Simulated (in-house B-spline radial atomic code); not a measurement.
# Response and correlation of the meitnerium ion Mt⁹⁹⁺

Closed shell [He] 2s2 2p6. Computed with a B-spline radial code for spherical atoms: Dirac-Hartree-Fock, relativistic RPA (time-dependent Dirac-Hartree-Fock) for the response and second-order many-body perturbation theory for correlation, no-pair Dirac-Coulomb Hamiltonian, finite nucleus.

| multipole (bohr³, bohr⁵, bohr⁷) | uncoupled | coupled RPA |
| --- | --- | --- |
| dipole | 7.0698e-06 | 7.0964e-06 |
| quadrupole | 2.1728e-08 | ? |
| octupole | 1.2185e-10 | 1.2319e-10 |

Question: What is the coupled quadrupole polarisability?

Answer: 2.1982e-08 atomic units, +1 % against the uncoupled value.

Question: Which subshells carry the dipole polarisability?

Answer: 2p3/2 79.5 %, 2p1/2 13.3 %, 2s1/2 7.1 %.

Question: What does the dipole shielding factor come to?

Answer: The dipole shielding factor is 0.092, against the exact N/Z = 10/109 = 0.092 of the non-relativistic theorem.

Dipole polarisability at imaginary frequency:

```csv
u (Eh),α(iu) (bohr³)
0,7.096e-06
50,7.072e-06
150,6.885e-06
300,6.33e-06
500,5.346e-06
1000,3.202e-06
2000,1.316e-06
5000,2.796e-07
```

Question: What dispersion coefficients follow for two such ions (the dispersion part alone)?

Answer: C6 = (3/π)∫α(iu)²du = 3.431e-08 hartree·bohr⁶ and C8 = 5.742e-10 hartree·bohr⁸.

Lowest J = 1 odd-parity excitations:

```csv
energy (eV),oscillator strength,leading channel,weight
17524,0.265,2p3/2 → s1/2,1.0
20768,0.154,2p3/2 → d3/2,0.997
21350,2.26,2p3/2 → d5/2,0.997
26494,0.0392,2p3/2 → s1/2,1.0
27078,0.0304,2p1/2 → s1/2,1.0
27809,0.0298,2p3/2 → d3/2,0.997
28054,0.408,2p3/2 → d5/2,0.996
28226,0.28,2s1/2 → p1/2,0.998
```

Second-order correlation energy by the highest angular momentum of the excited pair (hartree): s -0.04908, p -0.22, d -0.1944, f -0.04982, g -0.01816, h -0.006757, i -0.003084, k -0.001576.

Question: What is the second-order correlation energy at the partial-wave limit?

Answer: The listed waves sum to -0.54284 hartree; extrapolating the increments as (l + 1/2)⁻⁴ gives -0.54606 hartree, -1.49 eV per electron.

Time and hardware: the run behind this took 0.9 s (wall time) on one thread (processor not recorded).
